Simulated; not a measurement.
Harmonic frequencies (cm⁻¹) at PBE0-D4/def2-TZVP from the program: 49, 72, 131, 196, 370, 413, 556, 714, 738, 776, 939, 945, 962, 971, 1035, 1045, 1152, 1208, 1220, 1298, 1382, 1460, 1526, 2216, 2242, 2259, 2555, 2664, 3031, 3093.

Each molecule was computed in one conformer, which needn't be the lowest.

Question: Which molecule is it?
A. `BOCO[SiH3]`
B. `BCCO`
C. `OCOB[SiH3]`
D. `C[SiH](O)BO`

Answer: A.

Wall times of runs on species here: PBE0-D4/def2-TZVP vibrational analysis (4 runs), 74 s to 3.2 min each. They ran on 2 to 4 threads of Arm Neoverse V2 or Intel Xeon 6975P-C (where recorded). Some shared hosts; development build.
